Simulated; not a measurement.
Reactions of C3H9NSi, SMILES `C=C([SiH3])NC`.

Computed with an electronic-structure code on PBE0-D4/def2-TZVP structures; ΔE is electronic, products minus reactants. CCSD(T)/CBS is the MP2 limit (def2-TZVPP, def2-QZVPP) plus CCSD(T) − MP2 in def2-TZVPP, frozen cores. This one scheme is used for every species, atoms too. Functionals use def2-TZVPP. B3LYP here is the variant with VWN-RPA as its local correlation; programs differ in this. Open shells (•) are unrestricted, without spin–orbit coupling. Spin–orbit coupling would lower the free atoms: a little for C, Si. Each species was taken in one conformer, which may not be the lowest.

```csv
reaction,B3LYP-D4 (kJ/mol),CCSD(T)/CBS(def2) (kJ/mol)
`C=C([SiH3])NC` + `CNB[SiH3]` → `CN([SiH3])B[SiH3]` + `C=CNC`,-34,-35
`C=C([SiH3])NC` → `C=C(N)[SiH3]` + `[CH2]` (triplet),400,404
`C=C([SiH3])NC` + H–F → `C=C(F)[SiH3]` + CH₃NH₂,37,44
`C=C([SiH3])NC` + `CN[SiH2]Cl` → `CN[SiH]([SiH3])Cl` + `C=CNC`,-8,-4
`C=C([SiH3])NC` + NH₃ → `C=C(N)NC` + SiH₄,24,31
`C=C([SiH3])NC` + `CO[SiH](S)Cl` → `CO[SiH](Cl)SC` + `C=C(N)[SiH3]`,-20,-22
`C=C([SiH3])NC` → `C=CNC` + `[SiH2]`,224,229
`C=C([SiH3])NC` + `CC(N)O` → `CNC(C)O` + `C=C(N)[SiH3]`,4,2
`C=C([SiH3])NC` → 3 C• + 9 H• + N• + Si•,5184,5156
`C=C([SiH3])NC` + `N=C(O)F` → `N=C(F)O[SiH3]` + `C=CNC`,-72,-72
```

Largest T1 diagnostic: 0.014, for `[SiH2]`.

Wall times of runs on species here: PBE0-D4/def2-TZVP vibrational analysis (16 runs), 0.9 s to 6.6 min each. They ran on 2 to 4 threads of various AMD EPYC, Arm Neoverse and Intel Xeon processors (where recorded), plus one NVIDIA H100 GPU for one of the runs. Some shared hosts and GPUs; development build.
